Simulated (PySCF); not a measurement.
# How a change of structure moves an absorption spectrum

Computed with TDDFT PBE0/def2-SVPD, vertical, gas phase, core orbitals frozen in the response in PySCF 2.14.0, density-fitted response routines. Geometries: PBE0-D3(BJ)/def2-SVP; one conformer of each isolated species. Triplets are in the Tamm–Dancoff approximation. Relativistic effects are left out although some hold elements past zinc.

Parent: GaMe3 (`[CH3][Ga]([CH3])[CH3]`), with lowest singlet excitation energy 5.44 eV, HOMO–LUMO gap 6.96 eV, S1–T1 gap 0.32 eV, HOMO energy -7.48 eV, mean static polarisability 67.3 au, lowest triplet energy 5.12 eV. Its spectrum: 5.44 eV (f 0.000 summed over 2 states); 6.43 eV (f 0.181 summed over 2 states); 7.75 eV (f 0.000); 7.78 eV (f 0.071 summed over 2 states); 7.81 eV (f 0.000).

(1) How do these changes move the values? ligand (all three): Me to OMe (`C[O][Ga]([O]C)[O]C`); ligand (all three): Me to OH (`[OH][Ga]([OH])[OH]`); ligand (all three): Me to CCH (`C#[C][Ga]([C]#C)[C]#C`); ligand (all three): Me to Cl (`[Cl][Ga]([Cl])[Cl]`); ligand (all three): Me to F (`[F][Ga]([F])[F]`); ligand (all three): Me to NCO (`O=C=[N][Ga]([N]=C=O)[N]=C=O`); ligand (all three): Me to H (`[H][Ga]([H])[H]`).

Answers

(1) 

| change | SMILES | Δ S1 (eV) | Δ gap (eV) | Δ S1−T1 (eV) | Δ HOMO (eV) | Δ α (au) | Δ T1 (eV) |
| --- | --- | --- | --- | --- | --- | --- | --- |
| ligand (all three): Me to OMe | C[O][Ga]([O]C)[O]C | +0.11 | +0.04 | -0.03 | -0.42 | +8.6 | +0.14 |
| ligand (all three): Me to OH | [OH][Ga]([OH])[OH] | +0.90 | +0.91 | +0.04 | -1.66 | -29.0 | +0.87 |
| ligand (all three): Me to CCH | C#[C][Ga]([C]#C)[C]#C | -0.91 | -1.05 | +0.06 | -0.71 | +23.9 | -0.97 |
| ligand (all three): Me to Cl | [Cl][Ga]([Cl])[Cl] | +0.41 | +0.30 | +0.03 | -2.10 | -0.2 | +0.38 |
| ligand (all three): Me to F | [F][Ga]([F])[F] | +2.06 | +2.37 | +0.05 | -4.49 | -43.7 | +2.01 |
| ligand (all three): Me to NCO | O=C=[N][Ga]([N]=C=O)[N]=C=O | +0.17 | +0.01 | -0.23 | -1.58 | +20.3 | +0.39 |
| ligand (all three): Me to H | [H][Ga]([H])[H] | -0.25 | -0.22 | +0.20 | -1.09 | -34.2 | -0.45 |

S1 falls most with ligand (all three): Me to CCH (-0.91 eV), and it rises most with ligand (all three): Me to F (+2.06 eV). S1 is simply the lowest singlet of each species and needn't be the same kind of state throughout. Over these 7 changes the shifts of S1 and of the HOMO–LUMO gap correlate with r = 1.00.

Lowest levels of each derivative:
- `C[O][Ga]([O]C)[O]C`: 5.55 eV (f 0.000 summed over 2 states); 6.12 eV (f 0.044 summed over 2 states); 6.40 eV (f 0.037)
- `[OH][Ga]([OH])[OH]`: 6.35 eV (f 0.000 summed over 2 states); 7.29 eV (f 0.152 summed over 2 states); 7.36 eV (f 0.141)
- `C#[C][Ga]([C]#C)[C]#C`: 4.53 eV (f 0.000); 4.70 eV (f 0.000 summed over 2 states); 5.11 eV (f 0.228 summed over 2 states)
- `[Cl][Ga]([Cl])[Cl]`: 5.85 eV (f 0.000); 6.13 eV (f 0.000 summed over 2 states); 6.28 eV (f 0.096 summed over 2 states)
- `[F][Ga]([F])[F]`: 7.50 eV (f 0.000); 7.67 eV (f 0.000 summed over 2 states); 7.79 eV (f 0.131 summed over 2 states)
- `O=C=[N][Ga]([N]=C=O)[N]=C=O`: 5.61 eV (f 0.000); 5.95 eV (f 0.000); 5.99 eV (f 0.001)
- `[H][Ga]([H])[H]`: 5.19 eV (f 0.000 summed over 2 states); 7.89 eV (f 0.391 summed over 2 states); 8.62 eV (f 0.000)

Cost: 8 timed runs behind this (TDDFT PBE0/def2-SVPD; inputs of 4 to 16 atoms) took 1.9 s to 2.1 min of wall time each (median 22 s), on one thread of various Arm Neoverse processors (where recorded). Some hosts were shared with other jobs.
